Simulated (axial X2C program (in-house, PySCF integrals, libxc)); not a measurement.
## Excited states of HsN⁺ by EOM-EE-CCSD

Computed with an axial X2C code built on PySCF integrals: two-component X2C with atomic mean-field Coulomb and Gaunt terms, Gaussian nuclei, basis Hs dyall-acv3z, N dyall-av3z with contracted cores.

R = 1.663 Å (near the PBE0 minimum at charge 1 of the determinant lowest at the starting distance; the state shown can have its own minimum elsewhere).

Hartree–Fock spinors of HsN⁺ (one of each Kramers pair; a window near the gap, which can cut inner shells):

```csv
ω,occupied,ε (eV),character
1/2,yes,-21.75,"49% N p, 34% Hs d, 9% N s"
3/2,yes,-21.06,"62% Hs d, 32% N p"
1/2,yes,-20.77,"45% Hs d, 44% N p, 2% N d"
3/2,yes,-19.45,"75% Hs d, 19% N p"
1/2,yes,-17.80,"51% Hs s, 21% Hs d, 17% N p"
1/2,no,-7.36,"49% Hs p, 24% Hs d, 22% N p"
5/2,no,-6.22,"95% Hs d, 3% N d"
3/2,no,-5.30,"37% Hs d, 32% Hs p, 22% N p"
1/2,no,-4.80,"42% Hs p, 27% Hs d, 16% N p"
1/2,no,-2.70,"37% Hs p, 21% N p, 16% Hs d"
3/2,no,-2.50,"55% Hs p, 17% N p, 16% Hs d"
```

Vertical excitation energies from the closed-shell determinant state of HsN⁺:

```json
{"Ω": "1", "excitation (eV)": "1.189", "cm⁻¹": "9588", "hole of the leading pair": "93% Hs dδ", "particle of the leading pair": "96% Hs dδ", "weight of the pair (for Ω = 0 its time-reversed partner can hold as much again)": "0.96", "singles weight": "0.97"}
{"Ω": "3", "excitation (eV)": "1.561", "cm⁻¹": "12591", "hole of the leading pair": "51% Hs sσ, 24% Hs dσ, 13% N pσ", "particle of the leading pair": "96% Hs dδ", "weight of the pair (for Ω = 0 its time-reversed partner can hold as much again)": "0.97", "singles weight": "0.97"}
```

This point took 46 s on 1 thread of Arm Neoverse V2, with other jobs on the host.

Reference electrons by ω block (each with its −ω partner): 1/2: 31, 3/2: 17, 5/2: 7, 7/2: 2. 12 electrons of HsN⁺ correlated (inner shells frozen), 88 natural virtual spinors (a truncated set); levels can be off by some tenths of an eV. Roots sought by Ω: (0: 5, 1: 4, 2: 3, 3: 1); the list ends where they run out and leaves out roots under 60 % singles weight. The solver can skip a root, and states that need a further excitation, which the method places far too high, are missing though they may lie low or lowest. T1 of the reference 0.036 (Lee–Taylor). Number of frozen shells: Hs 6 s, 5 p, 3 d, 2 f; N 1 s. Large amplitudes in the reference (orbital relaxation or multireference character) lower the reliability.
